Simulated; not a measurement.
Values are calculated unless marked as measured or tabulated.
All-electron atom: Ac I in [Rn] 6d1 7s2. Level of theory: scalar-relativistic Kohn-Sham, SCAN, spin-unpolarised, spherical densities, finite nucleus; meta-GGA in the generalised Kohn-Sham scheme; Fermi nuclear charge, rms radius 5.6697 fm (a radial shooting solver on a logarithmic mesh with Libxc functionals).

Local quantities along the radius. ELF = 1/(1 + alpha^2) is the electron localisation function; alpha = (tau - tau_W)/tau_unif compares the Pauli kinetic energy density with that of the uniform gas. tau is taken from the large components.

r (bohr),ELF,alpha
0.0005641,1.000,0.01818
0.000662,1.000,0.01888
0.0007769,1.000,0.01974
0.0009117,1.000,0.02080
0.00107,1.000,0.02210
0.001256,0.999,0.02372
0.001473,0.999,0.02574
0.001743,0.999,0.02844
0.002045,0.999,0.03174
0.0024,0.999,0.03602
0.002817,0.998,0.04166
0.003305,0.998,0.04924
0.003879,0.996,0.05965
0.004552,0.995,0.07432
0.005342,0.991,0.09553
0.006268,0.984,0.1271
0.007356,0.970,0.1756
0.008633,0.940,0.2517
0.01013,0.878,0.3726
0.01198,0.753,0.5731
0.01406,0.581,0.8487
0.0165,0.421,1.172
0.01937,0.341,1.390
0.02273,0.354,1.352
0.02667,0.453,1.100
0.0313,0.596,0.8231
0.03673,0.707,0.6445
0.0431,0.744,0.5864
0.05058,0.698,0.6577
0.05936,0.557,0.8915
0.06965,0.396,1.234
0.08174,0.354,1.351
0.09669,0.474,1.054
0.1135,0.642,0.7475
0.1332,0.710,0.6395
0.1563,0.628,0.7689
0.1834,0.404,1.214
0.2152,0.299,1.530
0.2525,0.447,1.112
0.2963,0.661,0.7167
0.3478,0.718,0.6265
0.4081,0.624,0.7760
0.4789,0.410,1.200
0.562,0.319,1.460
0.6595,0.464,1.076
0.7802,0.653,0.7294
0.9156,0.625,0.7739
1.074,0.453,1.099
1.261,0.366,1.315
1.48,0.427,1.159
1.736,0.600,0.8162
2.038,0.644,0.7432
2.391,0.458,1.087
2.806,0.308,1.500
3.293,0.238,1.791
3.864,0.361,1.330
4.535,0.476,1.050
5.364,0.600,0.8171
6.295,0.498,1.003
7.387,0.282,1.594
8.669,0.072,3.593
10.17,0.009,10.75
11.94,0.001,41.33
14.01,0.000,198.5

On this mesh the ELF has minima near r = 0.019, 0.082, 0.22, 0.56, 1.3, 3.3 bohr, which separate the shells, and maxima near 0.043 (0.74), 0.13 (0.71), 0.35 (0.72), 0.78 (0.65), 2.0 (0.64), 5.4 (0.60).

Self-consistent cycle (total energy in hartree, residual of the potential): 1: -25691.75185, 8e+00; 2: -25694.13106, 5e+00; 3: -25695.13532, 1e+00; 4: -25695.35932, 9e-02; 5: -25695.38567, 2e-02; 6: -25695.39270, 3e-03; 7: -25695.39326, 1e-03; 8: -25695.39325, 5e-04; 9: -25695.39322, 2e-04; 10: -25695.39322, 1e-04; 11: -25695.39322, 5e-05; 12: -25695.39323, 2e-05; 13: -25695.39322, 8e-06.

Timing: the run behind this needed 0.16 s (wall time) on one thread (processor not recorded).
